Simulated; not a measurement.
Reactions of CH$_{5}$AlClN (`[CH3][Al]([NH2])[Cl]`).

Isolated molecules relaxed with PBE0-D4/def2-TZVP; ΔE leaves out vibrations. CBS: MP2 limit from def2 TZ/QZ plus the TZ coupled-cluster correction, frozen cores. This one scheme is used for every species. def2 core potentials past Kr. For Br, Ge, In outer-core shells are correlated without core-valence functions, which leaves a few kJ/mol of doubt a bond. Scalar relativity is left out up to krypton. Each species was taken in one conformer, which may not be the lowest.

(1) Order these by ΔE at CCSD(T)/CBS, lowest first. (Estimate.)
A. `[CH3][Al]([NH2])[Cl]` + HCl → `[CH3][Al]([Cl])[Cl]` + NH₃
B. `[CH3][Al]([NH2])[Cl]` + HBr → `[NH2][Al]([Cl])[Br]` + CH₄
C. `[CH3][Al]([NH2])[Cl]` + `[SH][InH][SH]` → `[CH3][AlH][Cl]` + `[NH2][In]([SH])[SH]`
D. `[CH3][Al]([NH2])[Cl]` + `O=C[CH2][GeH3]` → `[CH3][Al]([NH2])[CH]=O` + `Cl[CH2][GeH3]`
E. `[CH3][Al]([NH2])[Cl]` + HBr → `[CH3][Al]([NH2])[Br]` + HCl
F. `[CH3][Al]([NH2])[Cl]` + `C=O` → `[CH3][Al]([NH2])[CH]=O` + HCl
G. `[CH3][Al]([NH2])[Cl]` + `CBBO` → `[CH3][Al]([Cl])[BH]O` + `CBN`
H. `[CH3][Al]([NH2])[Cl]` + H₂O → `[CH3][Al]([NH2])[OH]` + HCl

Largest T1 diagnostic: 0.015, for `C=O`.

Results:

(1) B (-161.9 kJ/mol), A (-69.7 kJ/mol), G (-36.2 kJ/mol), E (-1.2 kJ/mol), H (+38.1 kJ/mol), C (+91.3 kJ/mol), F (+188.1 kJ/mol), D (+259.6 kJ/mol).

Wall-clock times of runs on species here (2 to 11 atoms): PBE0-D4/def2-TZVP relaxation (20 runs), 0.65 s to 3.3 min each; PBE0-D4/def2-TZVP vibrational analysis (17 runs), 0.8 s to 2.3 min each. They ran on 2 to 4 threads of various AMD EPYC and Arm Neoverse processors (where recorded). Some hosts were shared, so the times are rough. The program was a development build.
